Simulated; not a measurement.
Reactions of CH$_{4}$Cl$_{2}$SSi (`S[SiH](Cl)CCl`).

Isolated molecules relaxed with PBE0-D4/def2-TZVP; ΔE leaves out vibrations. CCSD(T)/CBS adds triple-zeta CCSD(T) − MP2 to the extrapolated MP2 energy (def2 sets, frozen cores). This one scheme is used for every species. Functionals use def2-TZVPP. B3LYP here is the variant with VWN-RPA as its local correlation; programs differ in this. Elements past krypton have def2 core potentials. For Sn outer-core shells are correlated without core-valence functions, which leaves a few kJ/mol of doubt a bond. Each species was taken in one conformer, which may not be the lowest.

```json
{"reaction": "`S[SiH](Cl)CCl` + `COC(N)O` → `N[SiH](Cl)CCl` + `COC(O)S`", "B3LYP-D4 (eV)": "0.14", "CCSD(T)/CBS(def2) (eV)": "0.17"}
{"reaction": "`S[SiH](Cl)CCl` + CH₃NH₂ → `CN[SiH](S)Cl` + `CCl`", "B3LYP-D4 (eV)": "-0.79", "CCSD(T)/CBS(def2) (eV)": "-0.76"}
{"reaction": "`S[SiH](Cl)CCl` + `C=CC` → `C/C=C/CCl` + `S[SiH2]Cl`", "B3LYP-D4 (eV)": "0.24", "CCSD(T)/CBS(def2) (eV)": "0.26"}
{"reaction": "`S[SiH](Cl)CCl` + `CBN` → `CB(N)CCl` + `S[SiH2]Cl`", "B3LYP-D4 (eV)": "-0.02", "CCSD(T)/CBS(def2) (eV)": "-0.01"}
{"reaction": "`S[SiH](Cl)CCl` + `C[SiH2][SnH2][CH3]` → `C[SiH](Cl)CCl` + `[CH3][SnH2][SiH2]S`", "B3LYP-D4 (eV)": "-0.08", "CCSD(T)/CBS(def2) (eV)": "-0.08"}
{"reaction": "`S[SiH](Cl)CCl` + H₂O → `O[SiH](S)Cl` + `CCl`", "B3LYP-D4 (eV)": "-1.13", "CCSD(T)/CBS(def2) (eV)": "-1.07"}
{"reaction": "`S[SiH](Cl)CCl` + `C[Si](C)(N)F` → `C[SiH](S)CCl` + `C[Si](N)(F)Cl`", "B3LYP-D4 (eV)": "-0.08", "CCSD(T)/CBS(def2) (eV)": "-0.08"}
{"reaction": "`S[SiH](Cl)CCl` + `COC(OC)(OC)OC` → `CO[SiH](S)Cl` + `COC(CCl)(OC)OC`", "B3LYP-D4 (eV)": "-0.85", "CCSD(T)/CBS(def2) (eV)": "-0.88"}
```

Largest T1 diagnostic: 0.012, for `[CH3][SnH2][SiH2]S`.

Wall-clock times of runs on species here (3 to 21 atoms): PBE0-D4/def2-TZVPP single point (23 runs), 0.2 to 9 s each on 2 to 4 threads, plus one NVIDIA H100 GPU for 3 of the runs; PBE0-D4/def2-TZVP vibrational analysis (13 runs), 0.8 s to 3.4 min each on 2 to 4 threads, plus one NVIDIA H100 GPU for one of the runs. They ran on various AMD EPYC, Arm Neoverse and Intel Xeon processors (where recorded). Some hosts and some GPUs were shared, so the times are rough. The program was a development build.
